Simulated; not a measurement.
Cu(acnac)(C3H6) (C₈H₁₄CuNO), relaxed as a singlet with RKS PBE-D4/def2-SVP, starting from the GFN2-xTB geometry. Force threshold 0.03 eV/Å.

The relaxation made no stability test and no search for a lower SCF solution.

Start:

Cartesian coordinates in Å:
```
Cu -0.828 -0.449 0.511
O 0.795 -0.763 1.374
C 1.880 -0.486 0.780
C 3.149 -0.764 1.558
C 2.037 0.045 -0.495
C 1.030 0.386 -1.404
C 1.476 0.929 -2.737
N -0.247 0.247 -1.156
H 3.809 -1.414 0.986
H 3.675 0.169 1.755
H 2.899 -1.240 2.502
H 3.052 0.210 -0.823
H 2.176 1.750 -2.596
H 0.630 1.283 -3.322
H 1.985 0.148 -3.299
H -0.854 0.533 -1.917
C -2.237 -0.992 1.714
C -2.755 -0.481 0.533
C -3.399 0.875 0.457
H -2.269 -0.394 2.616
H -2.193 -2.061 1.873
H -3.091 -1.178 -0.228
H -3.235 1.338 -0.514
H -4.476 0.774 0.599
H -3.009 1.533 1.229
```

(1) Estimate the energy that the relaxation releases and the steps that it takes.

(2) Does the start keep its bonding?

(3) Predict the relaxed structure.

## Answers

(1) 6.8 kcal/mol, in 6 steps; 22 s on 4 threads of Arm Neoverse V2 on a shared host. No frequencies were taken in this run, so the end may be a saddle point.

(2) By distances, no bond broke or formed. The bond that changes most is Cu1–C18, from 1.93 to 2.01 Å (atoms count from 1).

(3) 
```xyz
25

Cu   -0.876   -0.469    0.501
O     0.844   -0.787    1.352
C     1.953   -0.498    0.774
C     3.208   -0.780    1.584
C     2.107    0.055   -0.516
C     1.069    0.395   -1.423
C     1.486    0.949   -2.772
N    -0.224    0.242   -1.158
H     3.922   -1.409    1.015
H     3.735    0.164    1.836
H     2.933   -1.295    2.522
H     3.137    0.237   -0.856
H     2.206    1.784   -2.653
H     0.616    1.317   -3.351
H     1.995    0.167   -3.372
H    -0.822    0.536   -1.937
C    -2.331   -1.015    1.768
C    -2.885   -0.505    0.580
C    -3.466    0.881    0.451
H    -2.270   -0.389    2.675
H    -2.235   -2.102    1.926
H    -3.207   -1.231   -0.192
H    -3.251    1.332   -0.539
H    -4.573    0.854    0.558
H    -3.072    1.566    1.228
```
Bond lengths: 6 × C–C 1.41 to 1.52 Å; 2 × C–Cu 2.00 to 2.01 Å; 1 × C–N 1.33 Å; 1 × Cu–O 1.95 Å; 1 × Cu–N 1.92 Å; 1 × C–O 1.28 Å; 13 × C–H 1.10 to 1.11 Å; 1 × H–N 1.03 Å.
